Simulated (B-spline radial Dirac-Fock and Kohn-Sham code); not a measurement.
**Magnetic form factor of the 5d shell of Po¹⁰⁺**

System: polonium as Po¹⁰⁺ in the configuration [Xe] 4f14 5d6.

The run's input, task.json:

```json
{"items": [{
  "Z": 84,
  "q": 10,
  "cfg": [[1, 0, 2], [2, 0, 2], [2, 1, 6], [3, 0, 2], [3, 1, 6], [3, 2, 10], [4, 0, 2], [4, 1, 6], [4, 2, 10], [4, 3, 14], [5, 0, 2], [5, 1, 6], [5, 2, 6]],
  "A": 209,
  "rrms": 5.5628,
  "do": ["scatter"],
  "s": [0.0, 0.05, 0.1, 0.15, 0.2, 0.25, 0.3, 0.35, 0.4, 0.45, 0.5, 0.6, 0.7, 0.8, 0.9, 1.0, 1.1, 1.2, 1.4, 1.6, 1.8, 2.0, 2.5, 3.0, 3.5, 4.0, 5.0, 6.0],
  "pz": [0, 0.1, 0.2, 0.3, 0.4, 0.5, 0.6, 0.8, 1.0, 1.2, 1.4, 1.6, 1.8, 2.0, 2.5, 3.0, 4.0, 5.0, 7.0, 10.0, 15.0, 20.0, 30.0, 40.0, 60.0, 100.0],
  "hv_scatter": [8047.8, 10000, 17479.3, 30000, 50000, 100000, 200000, 500000]
}]}
```

Launch: `python xray_run.py task.json out`

These are calculated numbers from a B-spline atomic structure program; the model is configuration-average Dirac-Fock orbitals. ⟨j_K⟩ is the integral of the 5d radial density with the spherical Bessel function j_K(4πsr), s = sin θ/λ.

| s (Å⁻¹) | ⟨j0⟩ | ⟨j2⟩ | ⟨j4⟩ |
| --- | --- | --- | --- |
| 0 | 1.0000 | 0.0000 | 0.0000 |
| 0.05 | 0.9774 | 0.0090 | 0.0000 |
| 0.1 | 0.9124 | 0.0344 | 0.0004 |
| 0.15 | 0.8123 | 0.0722 | 0.0021 |
| 0.2 | 0.6881 | 0.1162 | 0.0061 |
| 0.25 | 0.5521 | 0.1601 | 0.0133 |
| 0.3 | 0.4165 | 0.1978 | 0.0242 |
| 0.35 | 0.2913 | 0.2249 | 0.0386 |
| 0.4 | 0.1838 | 0.2391 | 0.0555 |
| 0.45 | 0.0980 | 0.2399 | 0.0734 |
| 0.5 | 0.0347 | 0.2288 | 0.0909 |
| 0.6 | -0.0311 | 0.1809 | 0.1185 |
| 0.7 | -0.0391 | 0.1191 | 0.1300 |
| 0.8 | -0.0192 | 0.0629 | 0.1246 |
| 0.9 | 0.0068 | 0.0223 | 0.1064 |
| 1 | 0.0271 | -0.0010 | 0.0818 |
| 1.1 | 0.0379 | -0.0100 | 0.0566 |
| 1.2 | 0.0400 | -0.0094 | 0.0345 |
| 1.4 | 0.0289 | 0.0034 | 0.0060 |
| 1.6 | 0.0131 | 0.0153 | -0.0033 |

Radial moments of the shell: ⟨r²⟩ = 1.237, ⟨r⁴⟩ = 2.236, ⟨r⁶⟩ = 5.537 in powers of bohr.
